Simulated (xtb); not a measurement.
C₅H₇O, charge +1, singlet, at a GFN2-xTB geometry of the parent state (a state made from the parent by changing its charge); GFN2-xTB (xtb).

The xtb input:
```
$ xtb mol.xyz --gfn 2 --chrg 1 --uhf 0 --json

# file mol.xyz
13

O     -1.82573338    -0.64971205     0.89879988
C     -0.77375909    -0.31313800     0.37082882
C      0.47307306    -0.99544363     0.42351030
C      1.51669687    -0.29946568    -0.34396356
C      0.93352357     1.09690470    -0.61562325
C     -0.58130129     0.92105097    -0.50503971
H      0.62167536    -1.93475276     0.92596102
H      2.47468566    -0.27317861     0.18213016
H      1.70193143    -0.83356765    -1.28581745
H      1.28222283     1.78856572     0.15238514
H      1.23813668     1.48806895    -1.58492652
H     -1.03318178     0.71800635    -1.47861491
H     -1.08900190     1.78510426    -0.07979190
```

Q: Write the output that xtb gives for this input, abridged.

A: 
```
   ID    Z sym.   atoms
    1    8 O      1
    2    6 C      2-6
    3    1 H      7-13

           -------------------------------------------------
          |                Calculation Setup                |
           -------------------------------------------------

           -------------------------------------------------
          |                 G F N 2 - x T B                 |
           -------------------------------------------------

          ...................................................
          :                      SETUP                      :
          :.................................................:
          :  # basis functions                  31          :
          :  # atomic orbitals                  31          :
          :  # shells                           19          :
          :  # electrons                        32          :
          :  max. iterations                   250          :
          :  Hamiltonian                  GFN2-xTB          :
          :  restarted?                      false          :
          :  GBSA solvation                  false          :
          :  PC potential                    false          :
          :  electronic temp.          300.0000000     K    :
          :  accuracy                    1.0000000          :
          :  -> integral cutoff          0.2500000E+02      :
          :  -> integral neglect         0.1000000E-07      :
          :  -> SCF convergence          0.1000000E-05 Eh   :
          :  -> wf. convergence          0.1000000E-03 e    :
          :  Broyden damping             0.4000000          :
          :  net charge                          1          :
          :  unpaired electrons                  0          :
          ...................................................

 iter      E             dE          RMSdq      gap      omega  full diag
   1    -17.9562463 -0.179562E+02  0.488E+00    1.11       0.0  T
   2    -17.5448166  0.411430E+00  0.550E+00    0.29       1.0  T
   3    -17.9646626 -0.419846E+00  0.326E+00    1.48       1.0  T
   4    -17.9768784 -0.122158E-01  0.249E+00    1.31       1.0  T
   5    -18.0051643 -0.282859E-01  0.159E+00    1.02       1.0  T
   6    -18.0117069 -0.654265E-02  0.144E+00    0.90       1.0  T
   7    -18.0148641 -0.315721E-02  0.130E+00    0.82       1.0  T
   8    -18.0281437 -0.132795E-01  0.339E-01    0.30       1.0  T
   9    -18.0292261 -0.108250E-02  0.176E-01    0.22       1.0  T
[...]
         :: total energy             -17.791352649964 Eh    ::
[...]
    12   1 H        0.924     0.147     1.412     1.858
    13   1 H        0.925     0.149     1.399     1.850

 Mol. C6AA /au·bohr⁶  :       1313.401750
 Mol. C8AA /au·bohr⁸  :      30942.660273
 Mol. α(0) /au        :         54.618437

Wiberg/Mayer (AO) data.
largest (>0.10) Wiberg bond orders for each atom

 ---------------------------------------------------------------------------
     #   Z sym  total        # sym  WBO       # sym  WBO       # sym  WBO
 ---------------------------------------------------------------------------
     1   8 O    2.135 --     2 C    1.774
     2   6 C    3.934 --     1 O    1.774     3 C    1.118     6 C    0.980
     3   6 C    3.753 --     4 C    1.282     2 C    1.118     7 H    0.944
                             9 H    0.108
     4   6 C    3.978 --     3 C    1.282     5 C    1.000     8 H    0.846
                             9 H    0.776
     5   6 C    3.977 --     6 C    1.014     4 C    1.000    11 H    0.959
                            10 H    0.902
     6   6 C    3.969 --     5 C    1.014     2 C    0.980    13 H    0.914
                            12 H    0.896
     7   1 H    0.972 --     3 C    0.944
     8   1 H    0.958 --     4 C    0.846
     9   1 H    0.939 --     4 C    0.776     3 C    0.108
    10   1 H    0.979 --     5 C    0.902
    11   1 H    0.985 --     5 C    0.959
    12   1 H    0.976 --     6 C    0.896
    13   1 H    0.977 --     6 C    0.914
 ---------------------------------------------------------------------------

Topologies differ in total number of bonds
Writing topology from bond orders to xtbtopo.mol

molecular dipole:
                 x           y           z       tot (Debye)
 q only:        2.053       0.102      -0.836
   full:        2.229      -0.035      -0.863       6.078
molecular quadrupole (traceless):
                xx          xy          yy          xz          yz          zz
 q only:        1.657      -3.981       1.581       0.274      -1.670      -3.238
  q+dip:        0.283      -4.881       1.991       1.220      -1.100      -2.274
   full:       -0.121      -4.535       2.016       1.686      -0.216      -1.895

           -------------------------------------------------
          | TOTAL ENERGY              -17.791352649964 Eh   |
          | GRADIENT NORM               0.090184386259 Eh/α |
          | HOMO-LUMO GAP               0.198237931787 eV   |
           -------------------------------------------------

normal termination of xtb
```
